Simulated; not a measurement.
The numbers below are computed, except where a source is named.
Exchange energies: the exact (Fock) value of the Kohn-Sham orbitals and density-functional approximations, as 100 (|E| - |E exact|)/|E exact|, negative where the magnitude is too small. Species: Re2+ [Xe] 4f14 5d5; Cr [Ar] 3d5 4s1; Cu+ [Ar] 3d10; Rb+ [Kr]; In2+ [Kr] 4d10 5s1. Level of theory: non-relativistic Kohn-Sham, exchange-only LDA, spin-polarised, spherical densities, point nucleus (a radial shooting solver on a logarithmic mesh with Libxc functionals). Every spin shell is full or empty, so the densities are truly spherical. Functionals are evaluated on that one density, not self-consistently.

functional           Re2+        Cr       Cu+       Rb+      In2+
exact (hartree)  -309.495  -47.5033  -65.3269  -97.5928  -153.215
LDA                 -3.83     -6.39     -5.68     -5.47     -4.89
PBE                 -0.25     -0.14     0.00     -0.41     -0.42
revPBE              -0.16     +0.15     +0.23     -0.23     -0.28
AM05                -3.61     -5.71     -5.12     -5.04     -4.55
SOGGA               -1.76     -2.70     -2.34     -2.52     -2.29
B86b                +0.10     +0.42     +0.52     +0.06     0.00
TPSS                -0.32     +0.41     +0.41     -0.12     -0.27
MVS                 +0.14     +0.12     +0.27     +0.05     +0.08

Timing: 5 timed runs behind this needed 0.23 to 0.47 s of wall time each (median 0.24 s), on one thread (processor not recorded).
